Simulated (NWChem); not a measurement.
```tsv
	SMILES	formula	geometry optimised at
A	o1cncc1C	C4H5NO	PBE0/def2-SVP
B	CSCC=O	C3H6OS	PBE0/def2-SVP
C	[F][Sc]([Cl])[F]	ScClF2	PBE0/def2-SVP
D	CNBF	CH5BFN	B3LYP/6-31G* (spherical d)
```

Question: Rank by dipole moment, lowest first, as NWChem gives it at Hartree-Fock/STO-3G. Flexible species stand in one conformer each, which need not be the lowest.

Answer: B (1.04 D), C (1.45 D), D (1.76 D), A (2.03 D)
